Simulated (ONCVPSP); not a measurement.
**Cutoff test, Fe, ONCV**

ONCVPSP 4.0.1 input, shortened (lines: element, Z, core and valence counts, functional; n l f; lmax; l rc ep ncon nbas qcut; lloc lpopt rc5 dvloc0; l nproj debl; icmod fcfact rcfact), PBEsol, scalar-relativistic:

```
  Fe 26.00    4    3  -116133      upf
    1    0    2.00
    2    0    2.00
    2    1    6.00
    3    0    2.00
    3    1    6.00
    3    2    6.50
    4    0    1.50
    2
    0    2.00    0.00    4    7    3.90
    1    1.30    0.00    3    6    9.90
    2    1.00    0.00    3    7   18.60
    4    5    0.65    0.00
    0    2    1.30
    1    1    1.90
    2    1    1.60
    3    1.75    1.45
```

**Question.** For each optimised wave give the share of its norm inside rc, the residual kinetic energy above qcut (Ha) and the cutoffs (Ha) for errors of 10, 1, 0.1 and 0.01 mHa per electron.

**Answer.**

```csv
wave,norm inside rc,residual KE,10 mHa,1 mHa,0.1 mHa,0.01 mHa
4s,0.180,6.0e-05,2.5,4.3,5.9,28.3
s projector 2,0.234,2.1e-03,5.7,8.8,30.4,42.6
3p,0.890,3.9e-07,25.7,32.6,38.6,43.1
3d,0.495,7.2e-07,82.5,103.2,120.8,135.7
```

The occupied waves need 103 Ha and 121 Ha for 1 and 0.1 mHa. Note: ghosts flagged at negative energy: s at -71.3 eV; GHOST(+) flagged for s at 216.3 eV. A true bound ghost makes a file unfit for plane-wave use. 1 of 4 tests not solved or not reliable.

Timing: the ONCVPSP run behind this took 4.5 s of wall time on one thread (processor not recorded).
